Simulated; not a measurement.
All-electron atom: the francium ion Fr+ in [Rn].

Method: scalar-relativistic Kohn-Sham, LDA (Slater exchange, Perdew-Wang correlation), spin-polarised, spherical densities, finite nucleus; Fermi nuclear charge, rms radius 5.6951 fm; hard spherical wall at 6 bohr; computed with a radial shooting solver on a logarithmic mesh with Libxc functionals.

Energy parts (Ry):
| part | energy |
|---|---|
| total | -48471.5516 |
| kinetic | 55739.3548 |
| electron-nucleus | -121695.9109 |
| Hartree | 18315.5051 |
| exchange-correlation | -830.5006 |

Orbitals (lengths in bohr, moments of r in powers of bohr; r(max) is where P^2 peaks; r(90%) holds 90 % of the orbital's charge):
| orbital | occ. | eigenvalue (Ry) | r(max) | r(90%) |
|---|---|---|---|---|
| 1s | 2 | -7440.792 | 0.008963 | 0.0273 |
| 2s | 2 | -1361.782 | 0.05257 | 0.0970 |
| 2p | 6 | -1152.272 | 0.04427 | 0.0935 |
| 3s | 2 | -336.1873 | 0.1484 | 0.236 |
| 3p | 6 | -277.1122 | 0.1498 | 0.245 |
| 3d | 10 | -221.1712 | 0.1221 | 0.230 |
| 4s | 2 | -81.55326 | 0.3318 | 0.502 |
| 4p | 6 | -62.20289 | 0.3521 | 0.543 |
| 4d | 10 | -41.18366 | 0.3562 | 0.581 |
| 4f | 14 | -18.34988 | 0.3138 | 0.622 |
| 5s | 2 | -16.67015 | 0.7034 | 1.06 |
| 5p | 6 | -10.93066 | 0.7821 | 1.21 |
| 5d | 10 | -4.61939 | 0.9076 | 1.52 |
| 6s | 2 | -2.48489 | 1.576 | 2.52 |
| 6p | 6 | -1.27982 | 1.931 | 3.24 |
| 7s | 0 | -0.26378 | 3.652 | 4.74 |
| 6d | 0 | -0.20397 | 2.960 | 4.41 |
| 5f | 0 | 0.16491 | 2.212 | 4.24 |

The highest occupied level is 6p at -17.413 eV. The density falls to 0.001 e/bohr^3 at r = 4.18 bohr. Summed over all electrons, <r^2> = 64.63 bohr^2, which gives a Langevin (diamagnetic) susceptibility term of -51.2 x 10^-6 cm^3/mol. The pressure on the wall is 0.902 GPa.

Time and hardware: the calculation behind this took 0.37 s of wall time on one thread (processor not recorded).
